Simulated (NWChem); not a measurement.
```json
[
 {"": "A", "SMILES": "[Pb]([NH2])[F]", "formula": "PbNH2F, singlet", "geometry optimised at": "PBE0/def2-SVP"},
 {"": "B", "SMILES": "[OH][Bi]([TeH])[OH]", "formula": "BiH3TeO2", "geometry optimised at": "PBE0/def2-SVP"},
 {"": "C", "SMILES": "FCCl", "formula": "CH2ClF", "geometry optimised at": "PBE0/def2-SVP"},
 {"": "D", "SMILES": "CO[BH][GeH3]", "formula": "CH7BGeO", "geometry optimised at": "PBE0/def2-SVP"}
]
```

**Question.** Rank by vertical ionisation energy (ΔSCF), lowest first, as NWChem gives it at B3LYP/def2-SVP; def2 core potentials past Kr. Flexible species stand in one conformer each, which need not be the lowest.

**Answer.** B (8.48 eV), A (9.05 eV), D (9.74 eV), C (11.43 eV)
